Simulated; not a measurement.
Reaction (redistribution): `C[O][Al]([OH])[SH]` + `[CH3][GaH][O]CF` → `C[O][Al]([F])[SH]` + `[CH3][GaH][O]CO`

Calculated with an electronic-structure code (gas phase, PBE0-D4/def2-TZVP geometries, no zero-point term in ΔE). CCSD(T)/CBS adds triple-zeta CCSD(T) − MP2 to the extrapolated MP2 energy (def2 sets, frozen cores). This one scheme is used for every species. DFT in def2-TZVPP. For Ga outer-core shells are correlated without core-valence functions, which leaves a few kJ/mol of doubt a bond. Scalar relativity is left out up to krypton. Each species was taken in one conformer, which may not be the lowest. Close contacts that the SMILES don't draw, and that count in the energies: O···Ga 2.20 Å in `[CH3][GaH][O]CO`.

`C[O][Al]([OH])[SH]`:

```xyz
10

C    -0.794    1.422   -1.143
O    -0.030    1.053   -0.033
Al    0.451   -0.394    0.655
O     1.400   -0.322    2.046
S    -0.181   -2.255   -0.296
H    -0.198    2.046   -1.817
H    -1.157    0.558   -1.715
H    -1.664    2.004   -0.823
H     1.729   -1.083    2.519
H     0.444   -3.029    0.608
```

`[CH3][GaH][O]CF`:

Cartesian coordinates in Å:
```
C -1.058 -1.311 -0.421
Ga -0.325 -0.479 1.187
O 0.932 0.814 0.964
C 1.182 1.361 -0.251
F 0.002 1.834 -0.830
H -0.258 -1.541 -1.128
H -1.732 -0.604 -0.911
H -1.606 -2.225 -0.195
H -0.577 -0.721 2.704
H 1.843 2.227 -0.143
H 1.597 0.645 -0.976
```

`C[O][Al]([F])[SH]`:

```xyz
9

C     0.866   -0.857    1.326
O     0.524    0.153    0.422
Al   -0.569    0.441   -0.800
F    -1.691   -0.681   -1.241
S    -0.504    2.340   -1.827
H     0.229   -1.743    1.222
H     1.905   -1.161    1.170
H     0.771   -0.486    2.351
H    -1.532    1.994   -2.622
```

`[CH3][GaH][O]CO`:

Z-matrix (Å, degrees):
```
Ga
O 1 1.880
C 1 2.501 2 32.1
C 1 1.959 2 115.8 3 88.3
O 1 2.202 2 67.3 3 -9.9
H 1 1.569 2 113.5 3 -107.9
H 3 1.099 1 137.4 2 -78.8
H 3 1.099 1 113.1 2 102.4
H 4 1.091 1 110.8 2 -30.4
H 4 1.093 1 110.2 2 89.3
H 4 1.092 1 111.1 2 -151.4
H 5 0.963 1 109.5 2 -98.5
```

| species | PBE0 energy (Eh) |
| --- | --- |
| `C[O][Al]([OH])[SH]` | -831.97387 |
| `[CH3][GaH][O]CF` | -2179.34644 |
| `C[O][Al]([F])[SH]` | -856.00739 |
| `[CH3][GaH][O]CO` | -2155.33167 |

Q: Work out ΔE.

A: ΔE = (-856.00739) + (-2155.33167) − (-831.97387) − (-2179.34644) = -0.01875 Eh = -49.2 kJ/mol. CCSD(T)/CBS gives -54.9 kJ/mol.

Largest T1 diagnostic among the species: 0.013.

From PBE to PBE0 (25 % exact exchange), in def2-TZVPP and without D4, ΔE moves by −3.4 kJ/mol. In def2-TZVPP, CCSD(T) changes the Hartree–Fock value by −12.3 kJ/mol (the triples alone add −1.4 kJ/mol) and MP2 changes it by −14.0 kJ/mol.

Wall-clock times of runs on species here (9 to 12 atoms): PBE0-D4/def2-TZVPP single point (4 runs), 2.9 to 4.1 s each on 2 to 4 threads; PBE0-D4/def2-TZVP relaxation (4 runs), 36 to 87 s each on 2 to 4 threads, plus one NVIDIA H100 GPU for one of the runs; PBE0-D4/def2-TZVP vibrational analysis (2 runs), 2.3 to 3.6 min each on 4 threads; CCSD(T)/def2-TZVPP single point (4 runs), 2.5 s to 5.8 min each on 2 to 4 threads, plus one NVIDIA H100 GPU for one of the runs. They ran on AMD EPYC 7R13 or Arm Neoverse V1. The hosts and some GPUs were shared with other jobs. The program was a development build.
